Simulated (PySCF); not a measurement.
Isomers of C3H10OSn. The calculation used PySCF 2.14.0, PBE0-D3(BJ)/def2-SVP geometry optimisation, gas phase, def2 core potentials past Kr. Energies are electronic, without zero-point or thermal terms, for one conformer each. No frequencies were run at this level. Point groups hold within 0.08 Å.

Problem. Rank from lowest to highest electronic energy at this level (kcal/mol).
A. Sn(OH)Me3 (`[CH3][Sn]([CH3])([CH3])[OH]`)
B. `CC(C)[O][SnH3]` (SnH3(OiPr))
C. `CC[O][SnH2][CH3]` (SnH2Me(OEt))

Solution. A (0.0), C (17.1), B (18.6).

Neighbours under 2.5 kcal/mol apart ([H][Sn]([H])([CH3])[O]CC and [H][Sn]([H])([H])[O]C(C)C) can change places with a better method, another conformer or zero-point energy.

| SMILES | E (Eh) | E rel (kcal/mol) | dipole (D) | point group | A, B, C (MHz) |
| --- | --- | --- | --- | --- | --- |
| [CH3][Sn]([CH3])([CH3])[OH] | -409.50395 | 0.0 | 2.12 | near Cs | 2567, 2543, 2379 |
| [H][Sn]([H])([CH3])[O]CC | -409.47673 | 17.1 | 1.56 | near Cs | 7238, 1216, 1080 |
| [H][Sn]([H])([H])[O]C(C)C | -409.47430 | 18.6 | 1.43 | C1 | 7169, 1165, 1053 |

Problem. How do the relative energies change in single points at PBE0/pcSseg-1 (def2-TZVP on Sn) (no added dispersion term) on the same geometries?

Solution. 
```csv
SMILES,PBE0-D3(BJ)/def2-SVP (kcal/mol),PBE0/pcSseg-1 (def2-TZVP on Sn) (kcal/mol),shift
[CH3][Sn]([CH3])([CH3])[OH],0.0,0.0,0.0
[H][Sn]([H])([CH3])[O]CC,17.1,21.5,+4.4
[H][Sn]([H])([H])[O]C(C)C,18.6,25.4,+6.8
```

Each column counts from its own lowest isomer. The order is unchanged; the largest shift is 6.8 kcal/mol.

Wall times with 15 atoms in the input: PBE0/pcSseg-1 Sn:def2-TZVP NMR shielding (3 runs), 48 to 88 s each; PBE0-D3(BJ)/def2-SVP geometry optimisation (3 runs), 2 to 4.1 min each. They ran on one thread of AMD EPYC or Intel Xeon at 2.5 GHz. The times give a sense of scale, and aren't a controlled comparison. The hosts were shared with other jobs, which can slow a run.
